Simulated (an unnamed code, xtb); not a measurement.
Final energies of H6O3Si2 (drawn as O[Si](O)(O)[SiH3]), multiplicity 1 in kcal/mol relative to the start "torsions set: H6-O1-Si2-Si5 = 120 deg, Si5-Si2-O3-H7 = -60 deg, Si5-Si2-O4-H8 = 0 deg", each level at its own relaxed geometry (xtb for GFN2-xTB, else the unnamed code in def2-TZVP; the unnamed code runs restricted). An optimiser finds the nearest stationary point, so a lower structure may exist.

The structure taken as zero, at PBE0/def2-TZVP:

```xyz
11

O     -0.2544    -0.5834     1.8155
Si    -0.3950     0.2272     0.4023
O     -1.9749     0.2396    -0.0343
O      0.0057     1.8212     0.5127
Si     0.9893    -0.9092    -1.1034
H     -0.9076    -0.4038     2.4959
H     -2.2803     1.0173    -0.5047
H      0.9081     2.0405     0.7493
H      2.4170    -0.7749    -0.6986
H      0.6486    -2.3544    -1.1714
H      0.8437    -0.3200    -2.4632
```
Charge 0, spin multiplicity 1.

Some of these ends are very flat (a mode under 20 cm⁻¹), so their symmetry is not resolved and earns no star.

| start | ends at PBE0 as | GFN2-xTB | PBE | PBE0 |
|---|---|---|---|---|
| torsions set: H6-O1-Si2-Si5 = -60 deg, Si5-Si2-O3-H7 = 180 deg, Si5-Si2-O4-H8 = 60 deg | same bonds (Cs); against the zero: another conformation, H–O–Si–Si torsions 60/180° against 56/96/165° | 2.7 | 0.9 | 1.0 |
| torsions set: H6-O1-Si2-Si5 = 120 deg, Si5-Si2-O3-H7 = -60 deg, Si5-Si2-O4-H8 = 0 deg | same bonds (C1) | 0.0 | 0.0 | 0.0 |
